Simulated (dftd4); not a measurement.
NO, charge -1, triplet, at a GFN2-xTB geometry (a state made from the parent by changing its charge; the spin is typed, not shown lowest); dftd4 4.2.0 with D4 for b97d.

Here is a job for dftd4.
```
$ dftd4 mol.xyz --func b97d --charge -1 --json dftd4.json --noedisp

# file mol.xyz
2

N     -0.00000000    -0.00000000    -0.69049268
O      0.00000000     0.00000000     0.60418109
```

What the program printed (banner, timings and long lists left out):

```
                    ____  _____ _____     ____  _  _
      -------------|  _ \|  ___|_   _|---|  _ \| || |------------
     |             | | | | |_    | | ___ | | | | || |_           |
     |             | |_| |  _|   | ||___|| |_| |__   _|          |
     |             |____/|_|     |_|     |____/   |_|            |
     |             ===================================           |
     |            E. Caldeweyher, S. Ehlert & S. Grimme          |
     |          Mulliken Center for Theoretical Chemistry        |
     |                    University of Bonn                     |
      -----------------------------------------------------------

Rational (Becke-Johnson) damping: b97d-D4-ATM
---------------------
  s6         1.0000
  s8         1.6946
  s9         1.0000
  a1         0.2890
  a2         4.1341
 alp        16.0000
--------------------

Dispersion energy:      -2.2854397150520E-03 Eh

[Info] JSON dump of results written to 'dftd4.json'
```
